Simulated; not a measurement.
Results of a calculation; reference values are marked as such.
All-electron atom: I3+ in [Kr] 4d10 5s2 5p2. Level of theory: Dirac Kohn-Sham, PBE, spin-unpolarised, spherical densities, finite nucleus; open shells fill j = l - 1/2 first; Fermi nuclear charge, rms radius 4.75 fm (a radial shooting solver on a logarithmic mesh with Libxc functionals).

Unscreened Slater integrals over Kohn-Sham orbitals (cm^-1). Large and small components are both included. Empty in this configuration: 5p3/2.

| integral | value |
|---|---|
| F0(5p1/2,5p1/2) | 95386 |
| F0(5p1/2,5s1/2) | 100850 |
| G1(5p1/2,5s1/2) | 68771 |
| F0(5p1/2,4d5/2) | 118040 |
| G3(5p1/2,4d5/2) | 10795 |
| F0(5p1/2,4d3/2) | 118230 |
| G1(5p1/2,4d3/2) | 11358 |
| F0(5p1/2,5p3/2) | 93774 |
| G2(5p1/2,5p3/2) | 50854 |
| F0(5s1/2,5s1/2) | 107710 |
| F0(5s1/2,4d5/2) | 130870 |
| G2(5s1/2,4d5/2) | 16745 |
| F0(5s1/2,4d3/2) | 131110 |
| G2(5s1/2,4d3/2) | 16214 |
| F0(5s1/2,5p3/2) | 98856 |
| G1(5s1/2,5p3/2) | 65661 |
| F0(4d5/2,4d5/2) | 215130 |
| F2(4d5/2,4d5/2) | 108990 |
| F4(4d5/2,4d5/2) | 72349 |
| F0(4d5/2,4d3/2) | 216420 |
| F2(4d5/2,4d3/2) | 109610 |
| G2(4d5/2,4d3/2) | 109500 |
| G4(4d5/2,4d3/2) | 72698 |
| F0(4d5/2,5p3/2) | 114620 |
| F2(4d5/2,5p3/2) | 32952 |
| G1(4d5/2,5p3/2) | 10322 |
| G3(4d5/2,5p3/2) | 9700.2 |
| F0(4d3/2,4d3/2) | 217740 |
| F2(4d3/2,4d3/2) | 110260 |
| F0(4d3/2,5p3/2) | 114790 |
| F2(4d3/2,5p3/2) | 32577 |
| G1(4d3/2,5p3/2) | 9999.7 |
| G3(4d3/2,5p3/2) | 9458.2 |
| F0(5p3/2,5p3/2) | 92270 |
| F2(5p3/2,5p3/2) | 50260 |

The calculation behind this needed 0.1 s on one thread (processor not recorded).
